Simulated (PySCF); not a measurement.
Predicted microwave data (PBE0/def2-SVPD in PySCF (dipole) on a GFN2-xTB geometry, gas phase) for one isomer of C6H8O2S:

| Quantity | Value |
| --- | --- |
| Rotational constants | A = 2155, B = 1366, C = 1059 MHz |
| Dipole components | \|μa\| = 1.11 D, \|μb\| = 1.41 D, \|μc\| = 2.94 D |
| Inertial defect | -127.22 u·Å² |
| κ | -0.44 |

Question: Which candidate fits, each taken in the one conformer that was computed?
A. `[CH3:1][S:2](=[O:3])(=[O:4])[C:5]1=[CH:6][CH2:7][CH:8]=[CH:9]1` with C1–S2–C5–C6 -104°
B. `[CH2:1]=[CH:2][C@H:3]1[CH:4]=[CH:5][S:6](=[O:7])(=[O:8])[CH2:9]1` with C1–C2–C3–C4 109°, C2–C3–C4–C5 98°, C4–C5–S6–O7 -99°, C5–S6–C9–C3 -25°, C2–C3–C9–S6 -88°
C. `[O:1]=[CH:2][O:3][C@@H:4]1[CH2:5][CH2:6][C:7](=[S:8])[CH2:9]1` with O1–C2–O3–C4 0°, C2–O3–C4–C5 -164°, O3–C4–C5–C6 -81°, C4–C5–C6–C7 -30°, C5–C6–C7–S8 -168°, C6–C7–C9–C4 10°
D. `[CH3:1][S@@:2](=[O:3])[C@H:4]1[CH2:5][CH:6]=[CH:7][C:8]1=[O:9]` with C1–S2–C4–C5 -174°, S2–C4–C5–C6 104°, C4–C5–C6–C7 8°, C6–C7–C8–O9 174°, S2–C4–C8–C7 -102°
E. `[CH2:1]=[CH:2][O:3][C:4](=[O:5])[CH2:6][C:7]([CH3:8])=[S:9]` with C1–C2–O3–C4 -179°, C2–O3–C4–O5 1°, O3–C4–C6–C7 111°, C4–C6–C7–C8 76°

Answer: D. It is C[S@@](=O)[C@H]1CC=CC1=O, an asymmetric top, point group C1. The candidates at the same level (rigid rotor, commonest isotopes):

| SMILES | A (MHz) | B (MHz) | C (MHz) | μa (D) | μb (D) | μc (D) | Δ (u·Å²) | point group | rotor |
| --- | --- | --- | --- | --- | --- | --- | --- | --- | --- |
| C=C[C@H]1C=CS(=O)(=O)C1 | 3095 | 1025 | 960.3 | 4.60 | 2.67 | 1.08 | -130.29 | C1 | near-prolate asymmetric top |
| C[S@@](=O)[C@H]1CC=CC1=O | 2155 | 1366 | 1059 | 1.11 | 1.41 | 2.94 | -127.22 | C1 | asymmetric top |
| C=COC(=O)CC(C)=S | 2450 | 769.4 | 640.3 | 1.07 | 0.96 | 1.20 | -73.87 | C1 | asymmetric top |
| CS(=O)(=O)C1=CCC=C1 | 2959 | 1004 | 915.9 | 4.11 | 0.56 | 3.59 | -122.46 | C1 | near-prolate asymmetric top |
| O=CO[C@@H]1CCC(=S)C1 | 2698 | 833.4 | 712.3 | 0.88 | 3.03 | 0.12 | -84.16 | C1 | asymmetric top |

`O=CO[C@@H]1CCC(=S)C1` has B 39 % too low; `C=COC(=O)CC(C)=S` has B 44 % too low; `CS(=O)(=O)C1=CCC=C1` has A 37 % too high; `C=C[C@H]1C=CS(=O)(=O)C1` has A 44 % too high. No structure here is proved a minimum.

Run times: 5 timed runs behind this (TDDFT PBE0/def2-SVPD; inputs of 17 atoms) took 40 s to 1.9 min of wall time each (median 68 s), on one thread of various Arm Neoverse and Intel Xeon processors. The hosts were shared with other jobs.
